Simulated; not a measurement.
The numbers below are computed, except where a source is named.
Md I, configuration [Rn] 5f13 7s1.5 7p0.5 (fractional occupations, a model configuration).

Code: a radial shooting solver on a logarithmic mesh with Libxc functionals. Model: scalar-relativistic Kohn-Sham, PBEsol, spin-polarised, spherical densities, point nucleus; open shells are filled with parallel spins first (spin-orbit coupling, left out, can overturn this in heavy ions).

Energy parts (Ry):
| part | energy |
|---|---|
| total | -71291.4178 |
| kinetic | 88154.8296 |
| electron-nucleus | -184505.3123 |
| Hartree | 26165.7558 |
| exchange-correlation | -1106.6909 |

Orbitals (lengths in bohr, moments of r in powers of bohr; r(90%) holds 90 % of the orbital's charge):
| orbital | occ. | eigenvalue (Ry) | <r> | r(90%) |
|---|---|---|---|---|
| 1s up | 1 | -10778.40 | 0.01177 | 0.0221 |
| 1s down | 1 | -10778.40 | 0.01177 | 0.0221 |
| 2s up | 1 | -2091.233 | 0.04939 | 0.0776 |
| 2s down | 1 | -2091.232 | 0.04939 | 0.0776 |
| 2p up | 3 | -1667.859 | 0.04751 | 0.0779 |
| 2p down | 3 | -1667.859 | 0.04751 | 0.0779 |
| 3s up | 1 | -543.0537 | 0.1279 | 0.188 |
| 3s down | 1 | -543.0430 | 0.1279 | 0.188 |
| 3p up | 3 | -428.1665 | 0.1346 | 0.202 |
| 3p down | 3 | -428.1550 | 0.1346 | 0.202 |
| 3d up | 5 | -343.7035 | 0.1231 | 0.190 |
| 3d down | 5 | -343.6943 | 0.1231 | 0.190 |
| 4s up | 1 | -145.4555 | 0.2744 | 0.392 |
| 4s down | 1 | -145.4481 | 0.2744 | 0.392 |
| 4p up | 3 | -108.1457 | 0.3004 | 0.433 |
| 4p down | 3 | -108.1393 | 0.3004 | 0.433 |
| 4d up | 5 | -75.96856 | 0.3103 | 0.457 |
| 4d down | 5 | -75.96138 | 0.3103 | 0.457 |
| 4f up | 7 | -43.62730 | 0.2996 | 0.459 |
| 4f down | 7 | -43.61659 | 0.2995 | 0.459 |
| 5s up | 1 | -33.55308 | 0.5551 | 0.782 |
| 5s down | 1 | -33.52161 | 0.5550 | 0.782 |
| 5p up | 3 | -21.55811 | 0.6321 | 0.897 |
| 5p down | 3 | -21.51879 | 0.6319 | 0.897 |
| 5d up | 5 | -10.48903 | 0.7295 | 1.06 |
| 5d down | 5 | -10.44438 | 0.7293 | 1.06 |
| 5f up | 7 | -0.49096 | 1.087 | 1.76 |
| 5f down | 6 | -0.44775 | 1.090 | 1.77 |
| 6s up | 1 | -4.65742 | 1.226 | 1.75 |
| 6s down | 1 | -4.61853 | 1.227 | 1.75 |
| 6p up | 3 | -1.94909 | 1.585 | 2.31 |
| 6p down | 3 | -1.91895 | 1.586 | 2.31 |
| 7s up | 1 | -0.36618 | 3.724 | 5.52 |
| 7s down | 0.5 | -0.32276 | 3.714 | 5.53 |
| 7p up | 0.5 | -0.10547 | 5.901 | 8.94 |

The highest occupied level is 7p up at -1.435 eV. The density falls to 0.001 e/bohr^3 at r = 5.04 bohr. Spin moment in Bohr magnetons: 2.

Time and hardware: the calculation behind this took 0.55 s of wall time on one thread (processor not recorded).
